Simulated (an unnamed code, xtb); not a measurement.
One start, two levels: AlCl2 (intended: SMILES [Cl][Al][Cl]), every atom displaced at random, sigma 0.20 A.

```xyz
3

Al     0.1839     0.4887    -0.1580
Cl    -0.8973     0.1207    -1.4020
Cl     0.7135    -0.6095     1.5601
```
Charge 0, spin multiplicity 2.

With GFN2-xTB in xtb the first stationary point (minimum) lies 56.7 kcal/mol below the start; the intended bonds are there; point group C2v.

**Question.** What does r2SCAN0/def2-TZVP, unrestricted as run in the unnamed code give from the same start?

**Answer.** The same connectivity: the first stationary point (minimum) lies 59.3 kcal/mol below the start; the intended bonds are there; point group C2v.
Bonds (Å): Al1–Cl2 2.095, Al1–Cl3 2.095; angles (°): Cl2–Al1–Cl3 118.6. GFN2-xTB: This xTB method has no spin polarisation; the multiplicity only sets the occupations.
r2SCAN0: <S²> = 0.75. Bonds are judged by distance (1.2 times the sum of covalent radii, 1.32 for bridging hydrogen, 1.5 where pieces are held stiffly; atoms across a flat four-ring of two O, N, S or halogen bridges, and doubly bridged s-block atoms, are not joined).
